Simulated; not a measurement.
Start from `BB(C)C` and change one atom or group to get `CB(C)BN`.

PBE0-D4/def2-TZVP geometries, multiplicity 1. Each molecule was computed in one conformer, which needn't be the lowest.

| property | `BB(C)C` |
| --- | --- |
| size of the dipole moment (PBE/def2-TZVPP) / D | 0.79 |
| HOMO energy (PBE/def2-TZVPP) / eV | -6.36 |
| LUMO energy (B3LYP/def2-TZVPP) / eV | -1.68 |
| LUMO energy (PBE0/def2-TZVPP) / eV | -1.45 |
| size of the dipole moment (B3LYP/def2-TZVPP) / D | 0.69 |
| HOMO energy (B3LYP/def2-TZVPP) / eV | -7.51 |

Problem. Give the same properties after the change, and the shifts. (Best estimate.)

Solution. Computed: 
```
                                        property  `CB(C)BN`  shift
  size of the dipole moment (PBE/def2-TZVPP) / D       1.65   0.86
               HOMO energy (PBE/def2-TZVPP) / eV      -5.83   0.53
             LUMO energy (B3LYP/def2-TZVPP) / eV      -0.67   1.01
              LUMO energy (PBE0/def2-TZVPP) / eV      -0.45   1.00
size of the dipole moment (B3LYP/def2-TZVPP) / D       1.59   0.90
             HOMO energy (B3LYP/def2-TZVPP) / eV      -6.98   0.53
```

With PBE0 the HOMO rises by 0.53 eV and the LUMO rises by 1.00 eV, so the gap widens by about 0.47 eV. PBE moves the HOMO by 0.53 eV and ωB97M-V by 0.56 eV. Dipoles are sizes alone; their direction can turn.

B3LYP here is the variant with VWN-RPA as its local correlation; programs differ in this.

Positive LUMOs are unbound, so they and the gaps depend on the basis.

Wall times of runs on species here (12 to 14 atoms): PBE0-D4/def2-TZVPP single point (2 runs), 2.2 to 2.7 s each on 2 to 4 threads; B97M-V/def2-TZVPP single point, 9.5 s on 2 threads; PBE0-D4/def2-TZVP relaxation (2 runs), 22 to 23 s each on 2 to 4 threads; PBE0-D4/def2-TZVP vibrational analysis, 2.4 min on 2 threads. The processor was Arm Neoverse V2. The hosts were shared, so the times are rough. The program was a development build.
